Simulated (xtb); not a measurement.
xtb input:

```bash
xtb mol.xyz --gfn 2 --ohess tight --chrg 0 --uhf 1
```
mol.xyz:
```
19

C     -3.06286643     0.00543210    -0.41567148
C     -1.75511060    -0.31883812     0.34013102
C     -0.52698942     0.26251468    -0.37835151
C      0.73960804    -0.15553087     0.25764132
C      1.96348304     0.35740572    -0.46991477
C      3.22284091    -0.25632164     0.17919673
Cl     2.11693896     2.14941132    -0.46196261
H     -3.10815404    -0.29581114    -1.40788394
H     -3.22170338     1.12383862    -0.39371389
H     -3.93629497    -0.42277799     0.11925813
H     -1.73693881    -1.45673857     0.32762334
H     -1.79274574    -0.01837698     1.31098231
H     -0.68364212     1.30391592    -0.46140447
H     -0.53659048    -0.08684074    -1.43886645
H      0.77860774    -1.28111820     0.32040413
H      0.74161743     0.25196986     1.32321114
H      4.13785132     0.08615199    -0.32240981
H      3.37257033     0.09412432     1.25461804
H      3.29554314    -1.35067532     0.16540260
```

Problem. Which total energy does the run end on?

Solution. -23.46225 Eh (GFN2-xTB).
